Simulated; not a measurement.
PBE against PBE0 for InCl2. Each level is taken at its own relaxed geometries (where no basis is named, def2-TZVP with def2 ECPs; DFT functionals carry a dispersion term only where D3 is named).

The structure compared is the lowest at PBE0 among those that both levels reach and that pass the checks made (modes over 15 cm⁻¹, clear bonding, no singlet with degenerate open orbitals and, where defined, T1 under 0.022 for singlets or 0.03 for open shells and <S²> within 0.1 of the pure value). Its geometry at PBE0:

```xyz
3

In     0.5142    -0.0463     0.5969
Cl     1.2744     0.3681    -1.5912
Cl    -1.7887    -0.3217     0.9943
```
Charge 0, spin multiplicity 2.

| quantity | PBE | r2SCAN | B3LYP (VWN5) | PBE0 |
|---|---|---|---|---|
| mean Cl–In bond of the doublet (Å) | ___ | 2.356 | 2.389 | 2.353 |
| highest mode of the doublet (cm⁻¹) | ___ | 347 | 327 | 350 |
| harmonic zero-point energy of the doublet (kcal/mol) | ___ | 1.07 | 1.00 | 1.08 |

### Question
Estimate the withheld PBE values from the levels shown.

### Answer

- mean Cl–In bond of the doublet (Å), PBE: 2.387
- highest mode of the doublet (cm⁻¹), PBE: 325
- harmonic zero-point energy of the doublet (kcal/mol), PBE: 0.99

PBE − PBE0: mean Cl–In bond of the doublet (Å) +0.034; highest mode of the doublet (cm⁻¹) -25; harmonic zero-point energy of the doublet (kcal/mol) -0.09.

Open shells are unrestricted. Only some starts were tried; other isomers or loose complexes may lie lower. Multiplicity 4 is left out (unconverged or unlike at the two levels, or too high above the lowest end found). Modes are matched by rank, not by symmetry. The multiplicity alone is fixed; the levels may sit in different spatial states. 

PBE0 is itself an approximate functional, so these are differences between two approximations. Differences are taken before rounding.
Like structures have the same bonds, angles within 12° and torsions within 30°; open shells and d-metal species must also agree within 0.045 Å and 12 % in the top mode, and such a diatomic may not be both longer by over 0.015 Å and stiffer by over 3 % at one level, to screen out the grossest mismatches of electronic state.
Spin–orbit coupling is left out, which matters for heavy atoms.
Bonds are judged by distance (1.2 times the sum of covalent radii, 1.32 for bridging hydrogen, 1.5 where pieces are held stiffly; atoms across a flat four-ring of two O, N, S or halogen bridges, and doubly bridged s-block atoms, are not joined).
